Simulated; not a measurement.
Reaction (formal exchange of groups at the Sb–Si bond): `[CH3][AlH][SiH2][SbH2]` + `CCCC` → `CC[CH2][SbH2]` + `[CH3][AlH][SiH2]C`

Isolated molecules relaxed with PBE0-D4/def2-TZVP; ΔE leaves out vibrations. CBS: MP2 limit from def2 TZ/QZ plus the TZ coupled-cluster correction, frozen cores. Functionals use def2-TZVPP. Elements past krypton have def2 core potentials. For Sb outer-core shells are correlated without core-valence functions, which leaves a few kJ/mol of doubt a bond. Each species was taken in one conformer, which may not be the lowest.

CCSD(T)/CBS gives +0.55 eV.

(1) Another level gave +0.51 eV. Which?
A. PBE/def2-TZVPP
B. HF/def2-TZVPP
C. CCSD/def2-TZVPP
D. MP2/def2-TZVPP

Largest T1 diagnostic among the species: 0.014.

Answers

(1) D. MP2/def2-TZVPP 0.51, PBE 0.64, CCSD/def2-TZVPP 0.46, HF/def2-TZVPP 0.33 eV.

In def2-TZVPP, CCSD(T) changes the Hartree–Fock value by +0.17 eV (the triples alone add +0.04 eV) and MP2 changes it by +0.18 eV. The D4 term adds +0.05 eV with B3LYP and +0.03 eV with PBE0; it sums over pairs of atoms, weighted by their polarisabilities, and B3LYP, whose exchange is more repulsive, gets the larger term.

B3LYP here is the variant with VWN-RPA as its local correlation; programs differ in this.

CCSD(T)/CBS has its own doubt, a few kJ/mol and more with outer-core shells, so smaller differences from it don't rank the levels.

Wall times of runs on species here (12 to 14 atoms): PBE0-D4/def2-TZVPP single point (4 runs), 3 to 4.4 s each; PBE0-D4/def2-TZVP vibrational analysis (3 runs), 2.6 to 3.7 min each. They ran on 2 to 4 threads of Arm Neoverse V1 or Intel Xeon Platinum 8259CL (where recorded). Some hosts were shared with other jobs. The program was a development build.
